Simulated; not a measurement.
# Molecular dynamics of Si

Input:

```yaml
crystal:
  lattice:
    - [10.94, 0.0, 0.0]
    - [0.0, 5.47, 0.0]
    - [0.0, 0.0, 5.47]
  atoms:
    - { symbol: Si, position: [0.0, 0.0, 0.0] }
    - { symbol: Si, position: [0.125, 0.25, 0.25] }
    - { symbol: Si, position: [0.0, 0.5, 0.5] }
    - { symbol: Si, position: [0.125, 0.75, 0.75] }
    - { symbol: Si, position: [0.25, 0.0, 0.5] }
    - { symbol: Si, position: [0.375, 0.25, 0.75] }
    - { symbol: Si, position: [0.25, 0.5, 0.0] }
    - { symbol: Si, position: [0.375, 0.75, 0.25] }
    - { symbol: Si, position: [0.5, 0.0, 0.0] }
    - { symbol: Si, position: [0.625, 0.25, 0.25] }
    - { symbol: Si, position: [0.5, 0.5, 0.5] }
    - { symbol: Si, position: [0.625, 0.75, 0.75] }
    - { symbol: Si, position: [0.75, 0.0, 0.5] }
    - { symbol: Si, position: [0.875, 0.25, 0.75] }
    - { symbol: Si, position: [0.75, 0.5, 0.0] }
    - { symbol: Si, position: [0.875, 0.75, 0.25] }
basis:
  ecutwfc: 420.0
kpoints:
  mp_grid: { grid: [2, 2, 2] }
hamiltonian:
  xc: pbe
scf:
  occupations: { method: fermi_dirac, width: 0.1 }
  lower_state_search: "off"
md:
  timestep: 2
  n_steps: 300
  ensemble: nve
  temperature: 1200
  initial_velocities: maxwell_boltzmann
  seed: 3
```

Run as:

```bash
$ dft run input.yaml --threads 8 --pin off --max-ram 20480MiB --backend cpu --events-out ev --progress --plain --runs-dir out
```

It starts from a structure without forces on its atoms.

Output, in part (step lines):

```
md step     0: t =     0.00 fs  T =  1200.0 K  F+E_penalty+E_count = -10172.32536015 eV  E_kin = 2.326680 eV  conserved = -10169.99868017 eV  (7 SCF iters)
md step     1: t =     2.00 fs  T =  1176.2 K  F+E_penalty+E_count = -10172.27866161 eV  E_kin = 2.280465 eV  conserved = -10169.99819662 eV  (7 SCF iters)
md step     2: t =     4.00 fs  T =  1107.7 K  F+E_penalty+E_count = -10172.14490442 eV  E_kin = 2.147769 eV  conserved = -10169.99713560 eV  (7 SCF iters)
md step     3: t =     6.00 fs  T =  1002.9 K  F+E_penalty+E_count = -10171.94013862 eV  E_kin = 1.944483 eV  conserved = -10169.99565598 eV  (7 SCF iters)
md step     4: t =     8.00 fs  T =   873.2 K  F+E_penalty+E_count = -10171.68708452 eV  E_kin = 1.693132 eV  conserved = -10169.99395206 eV  (7 SCF iters)
md step     5: t =    10.00 fs  T =   732.3 K  F+E_penalty+E_count = -10171.41214733 eV  E_kin = 1.419925 eV  conserved = -10169.99222200 eV  (4 SCF iters)
md step     6: t =    12.00 fs  T =   594.0 K  F+E_penalty+E_count = -10171.14231929 eV  E_kin = 1.151678 eV  conserved = -10169.99064143 eV  (4 SCF iters)
md step     7: t =    14.00 fs  T =   470.9 K  F+E_penalty+E_count = -10170.90240677 eV  E_kin = 0.913055 eV  conserved = -10169.98935129 eV  (4 SCF iters)
[... lines left out ...]
md step   299: t =   598.00 fs  T =   627.3 K  F+E_penalty+E_count = -10171.20784574 eV  E_kin = 1.216239 eV  conserved = -10169.99160663 eV  (4 SCF iters)
md step   300: t =   600.00 fs  T =   663.5 K  F+E_penalty+E_count = -10171.27860527 eV  E_kin = 1.286484 eV  conserved = -10169.99212125 eV  (7 SCF iters)
```

The steps, from the saved trajectory:

| time (fs) | T (K) | potential energy less start (eV) | conserved less start (meV/atom) |
| --- | --- | --- | --- |
| 0.0 | 1200 | 0.000 | 0.00 |
| 20.0 | 281 | 1.792 | 0.66 |
| 40.0 | 727 | 0.920 | 0.20 |
| 60.0 | 283 | 1.788 | 0.56 |
| 80.0 | 752 | 0.873 | 0.22 |
| 100.0 | 511 | 1.342 | 0.44 |
| 120.0 | 706 | 0.963 | 0.28 |
| 140.0 | 666 | 1.042 | 0.38 |
| 160.0 | 532 | 1.303 | 0.46 |
| 180.0 | 617 | 1.134 | 0.29 |
| 200.0 | 360 | 1.636 | 0.49 |
| 220.0 | 776 | 0.825 | 0.20 |
| 240.0 | 445 | 1.474 | 0.55 |
| 260.0 | 900 | 0.585 | 0.20 |
| 280.0 | 402 | 1.556 | 0.54 |
| 300.0 | 704 | 0.964 | 0.21 |
| 320.0 | 339 | 1.677 | 0.51 |
| 340.0 | 751 | 0.874 | 0.26 |
| 360.0 | 615 | 1.141 | 0.38 |
| 380.0 | 649 | 1.073 | 0.34 |
| 400.0 | 480 | 1.402 | 0.42 |
| 420.0 | 607 | 1.156 | 0.40 |
| 440.0 | 660 | 1.053 | 0.35 |
| 460.0 | 552 | 1.262 | 0.35 |
| 480.0 | 571 | 1.226 | 0.36 |
| 500.0 | 596 | 1.178 | 0.44 |
| 520.0 | 621 | 1.129 | 0.43 |
| 540.0 | 547 | 1.272 | 0.33 |
| 560.0 | 514 | 1.335 | 0.37 |
| 580.0 | 663 | 1.048 | 0.36 |
| 600.0 | 664 | 1.047 | 0.41 |

All steps were run. The conserved energy stayed within 0.66 meV per atom of its start (net change 0.41 meV per atom), so the integration is sound. The temperature averaged 0.49 of the 1200 K drawn at the start: a run that starts near a minimum puts about half its kinetic energy into the potential. A run of 0.6 ps of so small a system gives no equilibrium averages. Limits of this set-up: coarse k mesh.

Mean squared displacements from the first frame to the last, about the centre of mass: Si 0.02 Å².

Last frame:

```xyz
16
Lattice="10.9400 0.0000 0.0000 0.0000 5.4700 0.0000 0.0000 0.0000 5.4700" Properties=species:S:1:pos:R:3
Si 0.063 0.093 0.049
Si 1.310 1.421 1.480
Si 0.056 2.780 2.869
Si 1.329 4.271 4.137
Si 2.681 -0.058 2.670
Si 4.159 1.192 4.015
Si 2.722 2.758 -0.027
Si 4.108 4.011 1.369
Si 5.472 -0.122 0.004
Si 6.863 1.361 1.216
Si 5.385 2.576 2.764
Si 6.865 4.080 4.051
Si 8.142 0.131 2.692
Si 9.661 1.332 4.187
Si 8.120 2.869 -0.019
Si 9.645 4.124 1.362
```

Run time: 2.4 min on 8 CPU threads of a shared host.
